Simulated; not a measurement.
A set of 12 reactions (ligand exchange), with CCSD(T)/CBS values in kJ/mol:

```csv
reaction,ΔE
`SCOBCl` + CH₃OH → `COBCl` + `OCS`,1.3
`Cl[SiH2][O][GeH3]` + `N=C=O` → `O=C=N[SiH2]Cl` + `[OH][GeH3]`,29.3
`O[SiH]([SiH3])[AlH][Cl]` + `CO[SiH](O)Br` → `CO[SiH](Br)O[SiH3]` + `O[SiH2][AlH][Cl]`,-100.8
`BOBF` + `NCS` → `BSCN` + `OBF`,6.8
`B[CH]([GaH2])[SiH2]F` + H₂Se → `F[SiH2][SeH]` + `B[CH2][GaH2]`,-36.8
`[CH3][Zn][S][Si](F)(F)F` + NH₃ → `[CH3][Zn][NH2]` + `F[Si](F)(F)S`,110.8
`[AlH2][SiH2][O][AlH][SiH3]` + HCl → `[AlH2][SiH2]Cl` + `[OH][AlH][SiH3]`,57.9
`[OH][Mg][O][SiH3]` + `[CH3][In]([OH])[F]` → `[CH3][In]([F])[O][SiH3]` + `[OH][Mg][OH]`,16.9
`OBF` + `OCS` → `OBSCO` + H–F,63.8
`[AlH2][CH](S)[GeH3]` + `N[SiH3]` → `[AlH2][NH][SiH3]` + `S[CH2][GeH3]`,-98.3
`B[S][Al]([F])[F]` + `N[SiH2]CO` → `BN[SiH2]CO` + `[F][Al]([F])[SH]`,-37.0
`[CH3][Al]([Cl])[GaH2]` + H–F → `[F][GaH2]` + `[CH3][AlH][Cl]`,-68.7
```

Gas-phase electronic energies from the program, PBE0-D4/def2-TZVP geometries. CCSD(T)/CBS adds triple-zeta CCSD(T) − MP2 to the extrapolated MP2 energy (def2 sets, frozen cores). This one scheme is used for every species. Functionals use def2-TZVPP. B3LYP here is the variant with VWN-RPA as its local correlation; programs differ in this. def2 core potentials past Kr. For Br, Ga, Ge, In, Mg, Se outer-core shells are correlated without core-valence functions, which leaves a few kJ/mol of doubt a bond. Scalar relativity is left out up to krypton. One conformer a species, not always the lowest. Close contacts that the SMILES don't draw, and that count in the energies: H···Al 1.82 Å in `[AlH2][SiH2][O][AlH][SiH3]`; H···Al 1.92 Å in `B[S][Al]([F])[F]`.

(1) Give the mean, mean absolute and largest difference (level minus CCSD(T)/CBS, kJ/mol) for: PBE-D4, r2SCAN-D4, PBE0-D4, B3LYP-D4, ωB97X-V, ωB97M-V, B2PLYP, r2SCAN, B3LYP, HF/def2-TZVPP, CCSD/def2-TZVPP, HF/def2-QZVPP, MP2/def2-QZVPP, CCSD/CBS(def2). (Estimate.)

The largest T1 diagnostic in the set is 0.018, for `N=C=O` (customary mark 0.02).

CCSD(T)/CBS is a level of theory with its own doubt, and the functionals carry their triple-zeta basis error, so these figures describe this set and don't rank the functionals.

Results:

(1) Computed: 
```json
{"level": "PBE-D4", "mean": "2.1", "mean absolute": "8.0", "largest": "29.5"}
{"level": "r2SCAN-D4", "mean": "0.8", "mean absolute": "5.1", "largest": "14.6"}
{"level": "PBE0-D4", "mean": "2.4", "mean absolute": "5.8", "largest": "19.7"}
{"level": "B3LYP-D4", "mean": "-2.9", "mean absolute": "4.2", "largest": "-12.2"}
{"level": "ωB97X-V", "mean": "-1.8", "mean absolute": "3.6", "largest": "-15.7"}
{"level": "ωB97M-V", "mean": "-0.8", "mean absolute": "2.6", "largest": "-12.6"}
{"level": "B2PLYP", "mean": "-4.7", "mean absolute": "6.9", "largest": "-18.3"}
{"level": "r2SCAN", "mean": "0.3", "mean absolute": "5.4", "largest": "-12.5"}
{"level": "B3LYP", "mean": "-5.9", "mean absolute": "9.7", "largest": "-30.6"}
{"level": "HF/def2-TZVPP", "mean": "-9.3", "mean absolute": "20.6", "largest": "-59.1"}
{"level": "CCSD/def2-TZVPP", "mean": "-1.9", "mean absolute": "4.6", "largest": "9.7"}
{"level": "HF/def2-QZVPP", "mean": "-9.5", "mean absolute": "21.2", "largest": "-57.9"}
{"level": "MP2/def2-QZVPP", "mean": "-2.3", "mean absolute": "2.7", "largest": "-8.5"}
{"level": "CCSD/CBS(def2)", "mean": "-1.3", "mean absolute": "3.0", "largest": "-9.5"}
```

Wall-clock times of runs on species here (2 to 13 atoms): PBE-D4/def2-TZVPP single point (45 runs), 0.2 to 9.1 s each on 2 to 4 threads, plus one NVIDIA H100 GPU for 2 of the runs; B3LYP-D4/def2-TZVPP single point (45 runs), 0.25 to 17 s each on 2 to 4 threads, plus one NVIDIA H100 GPU for 2 of the runs; B97M-V/def2-TZVPP single point (38 runs), 0.45 to 21 s each on 2 to 4 threads, plus one NVIDIA H100 GPU for one of the runs; MP2/def2-QZVPP single point (30 runs), 5.5 to 45 s each on 2 to 4 threads, plus one NVIDIA H100 GPU for 4 of the runs; PBE0-D4/def2-TZVP relaxation (45 runs), 0.65 s to 5.7 min each on 2 to 4 threads, plus one NVIDIA H100 GPU for 5 of the runs; PBE0-D4/def2-TZVP vibrational analysis (38 runs), 1.2 s to 7.6 min each on 2 to 4 threads, plus one NVIDIA H100 GPU for 3 of the runs. They ran on various AMD EPYC, Arm Neoverse and Intel Xeon processors (where recorded). Some hosts and some GPUs were shared with other jobs. The program was a development build.
